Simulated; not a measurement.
Reactions of `Cl[C]1=[CH][AlH]1`.

Calculated with an electronic-structure code (gas phase, PBE0-D4/def2-TZVP geometries, no zero-point term in ΔE). CBS: MP2 limit from def2 TZ/QZ plus the TZ coupled-cluster correction, frozen cores. This one scheme is used for every species, atoms too. No spin–orbit coupling; open shells (•) take unrestricted orbitals. Spin–orbit coupling would lower the free atoms: a little for Al, C, Cl. Elements past krypton have def2 core potentials. Bonds to Te are less sure, by a few kJ/mol each and by 10 to 20 or more in all where they break to atoms, as the def2 sets lack core-valence functions. One conformer a species, not always the lowest.

Question: Order these by ΔE at CCSD(T)/CBS, lowest first. (Estimate.)
A. `Cl[C]1=[CH][AlH]1` → `[Cl][Al]1[CH]=[CH]1`
B. `Cl[C]1=[CH][AlH]1` + `BS` → `BS[C]1=[CH][AlH]1` + HCl
C. `Cl[C]1=[CH][AlH]1` → Al• + 2 C• + Cl• + 2 H•
D. `Cl[C]1=[CH][AlH]1` + H₂Te → `[TeH][C]1=[CH][AlH]1` + HCl

Answer: A (-185.0 kJ/mol), D (-36.9 kJ/mol), B (-26.2 kJ/mol), C (+2067.8 kJ/mol).

Largest T1 diagnostic: 0.018, for Al•.

Wall-clock times of runs on species here (2 to 9 atoms): PBE0-D4/def2-TZVP relaxation (7 runs), 0.65 to 48 s each; PBE0-D4/def2-TZVP vibrational analysis (7 runs), 1.5 s to 3.9 min each. They ran on 2 threads of AMD EPYC 7R13 or Arm Neoverse V1 (where recorded). Some hosts were shared, and the program was a development build.
